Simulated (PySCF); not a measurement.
Electron correlation in Bk⁸⁷⁺ (berkelium, charge +87)

Starting occupation: [Ne]. Computed with PySCF 2.14 in an even-tempered Gaussian basis (16 s from 21 bohr⁻², ratio 2.6; 14 p from 28 bohr⁻², ratio 2.6; 6 d from 29 bohr⁻², ratio 2.8; 3 f from 580 bohr⁻², ratio 2.8), with X2C-1e with screened-nucleus spin-orbit coupling, Gaussian nucleus. Frozen: 1s2; 8 electrons correlated; the 48 highest virtual spinors left out.

MP2 pair energies summed by pair of shells (mhartree):

```json
{"pair": "2p1/2-2p3/2", "energy": "-115.18", "share (%)": "31.9"}
{"pair": "2p3/2-2p3/2", "energy": "-105.74", "share (%)": "29.3"}
{"pair": "2p3/2-2s1/2", "energy": "-58.59", "share (%)": "16.2"}
{"pair": "2p1/2-2s1/2", "energy": "-36.08", "share (%)": "10.0"}
{"pair": "2p1/2-2p1/2", "energy": "-28.62", "share (%)": "7.9"}
{"pair": "2s1/2-2s1/2", "energy": "-17.01", "share (%)": "4.7"}
```

Total MP2 correlation energy: -361.22 mhartree.

The virtual space was cut to 52 spinors, which keep -296.48 of the -361.22 mhartree of MP2 correlation.

```json
{"level": "CCSD", "correlation energy (mhartree)": "-297.04"}
{"level": "(T)", "correlation energy (mhartree)": "-0.01"}
{"level": "CCSD(T)", "correlation energy (mhartree)": "-297.05"}
```

Diagnostics: T1 = 1.1e-05, largest double amplitude 0.001.

Cost of the coupled-cluster step: about 11 core-seconds, for 8 occupied and 52 virtual spinors.

Iterations:

```
Init t2, MP2 energy = -0.296481273684595
CCSD nocc = 8, nmo = 60
Init t2, MP2 energy = -0.296481273684595
Init E_corr(GCCSD) = -0.296481273684595
cycle = 1  E_corr(GCCSD) = -0.297029680586022  dE = -0.000548406901  norm(t1,t2) = 7.25659e-05
cycle = 2  E_corr(GCCSD) = -0.297039936193987  dE = -1.0255608e-05  norm(t1,t2) = 1.02573e-06
cycle = 3  E_corr(GCCSD) = -0.29704003671764  dE = -1.00523653e-07  norm(t1,t2) = 1.99324e-08
cycle = 4  E_corr(GCCSD) = -0.297040036686604  dE = 3.10357295e-11  norm(t1,t2) = 8.29661e-11
GCCSD converged
E(GCCSD) = -20577.31036775108  E_corr = -0.297040036686604
```

The coupled-cluster values are those of the cut space; adding the MP2 remainder, -64.74 mhartree, estimates the full space.

At this charge the one-electron X2C treatment keeps the bare 1/r₁₂, with no two-electron picture change or Breit term. The effect here is smaller than on the frozen 1s shell.
